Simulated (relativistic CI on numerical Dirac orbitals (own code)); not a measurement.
Radial Dirac CI calculation of Ru IV.

Command:

```sh
python run_levels.py task.json out
```

Input:

```
atom Ru  Z=44  charge=3  electrons=41
nucleus A=102  rms_radius_fm=4480.9000
hamiltonian dirac-coulomb  breit=on  qed=on  c_scale=1
orbitals kli  potential=per-configuration
slater_scale 1
correlation none
mixing on
grid step=0.0125 r_max=50.3
scf mixing=0.4 start=green max_iterations=65 tolerance=2e-08 node_fill=0.05
configurations
  [Kr] 4d5
  [Kr] 4d4 5s
  [Kr] 4d4 5p
end
```

Output:

```
SCF 1: [Kr] 4d5
 iter      energy (Ha)   residual   last orbital (Ha)
    1     -2795.329746   9.11e-01     -3.09840
    2     -2797.296696   3.39e-01     -2.44221
    3     -2797.682245   1.00e-01     -2.12681
    4     -2797.721834   2.76e-02     -2.17060
    5     -2797.721482   3.99e-03     -2.14483
    6     -2797.721606   2.61e-04     -2.15020
    7     -2797.721596   1.77e-04     -2.15010
    8     -2797.721582   4.25e-05     -2.14980
    9     -2797.721585   4.96e-07     -2.14987
   10     -2797.721585   2.05e-07     -2.14986
   11     -2797.721585   1.45e-09     -2.14986
SCF 2: [Kr] 4d4 5s
 iter      energy (Ha)   residual   last orbital (Ha)
    1     -2794.665084   8.02e-01     -0.95483
    2     -2796.076590   3.19e-01     -0.88731
    3     -2796.415685   8.92e-02     -0.84698
    4     -2796.449127   1.43e-02     -0.84358
    5     -2796.448630   1.70e-03     -0.84194
    6     -2796.448488   6.33e-04     -0.84175
    7     -2796.448455   1.32e-05     -0.84161
    8     -2796.448455   1.66e-05     -0.84161
    9     -2796.448456   5.30e-07     -0.84161
   10     -2796.448456   1.57e-08     -0.84161
SCF 3: [Kr] 4d4 5p
 iter      energy (Ha)   residual   last orbital (Ha)
    1     -2794.708608   8.24e-01     -1.12834
    2     -2796.168784   3.27e-01     -1.01382
    3     -2796.505539   8.95e-02     -0.94622
    4     -2796.540593   1.69e-02     -0.93903
    5     -2796.540010   1.65e-03     -0.93595
    6     -2796.539880   7.06e-04     -0.93537
    7     -2796.539833   4.73e-05     -0.93510
    8     -2796.539828   5.26e-05     -0.93508
    9     -2796.539832   2.71e-06     -0.93509
   10     -2796.539832   2.61e-08     -0.93509
   11     -2796.539832   5.89e-09     -0.93509
orbital energies (Ha): 3p3/2 -15.2148  3d3/2 -15.1221  3d5/2 -14.9586  4s -2.1328  4p1/2 -2.9395  4p3/2 -2.9264  4d3/2 -2.1683  4d5/2 -2.1499
configuration averages (Ha): Dirac-Coulomb, Breit, QED
  4d5                          -2797.721585    0.711663    0.072627
  4d4 5s                       -2796.448456    0.711234    0.072708
  4d4 5p                       -2796.539832    0.711236    0.072693
levels: no., configuration, term, J, E (cm-1), weight
   1 4d5                    6S   5/2              0.0  0.99
   2 4d5                    4G   5/2          32269.0  0.97
   3 4d5                    4G   7/2          32559.0  0.98
   4 4d5                    4G   11/2         32644.2  0.99
   5 4d5                    4G   9/2          32731.6  0.99
   6 4d5                    4P   5/2          36366.4  0.65
   7 4d5                    4P   3/2          36953.6  0.69
   8 4d5                    4P   1/2          37751.3  0.83
   9 4d5                    4D   7/2          40005.9  0.97
  10 4d5                    4D   1/2          40900.2  0.83
  11 4d5                    4D   5/2          41494.5  0.68
  12 4d5                    4D   3/2          41503.3  0.69
  13 4d5                    2I   11/2         46508.5  0.95
  14 4d5                    2I   13/2         47126.1  1.00
lowest total energy -2797.189321 Ha
end: converged
```

Against the reference input this run has: nuclear radius 4480.9 fm. The reference run ends at -4522.841674 Ha with Breit and QED terms. The iteration limit was 65 against 150. With a changed speed of light or nuclear radius the levels are not those of the real ion, and the QED model is not rescaled. This setting is bad on purpose; its numbers may not be properties of the ion.

With so few configurations and no correlation, terms lie too far apart (by 10 to 50 % or more near neutrality), their order can be wrong, and levels of other configurations are missing.
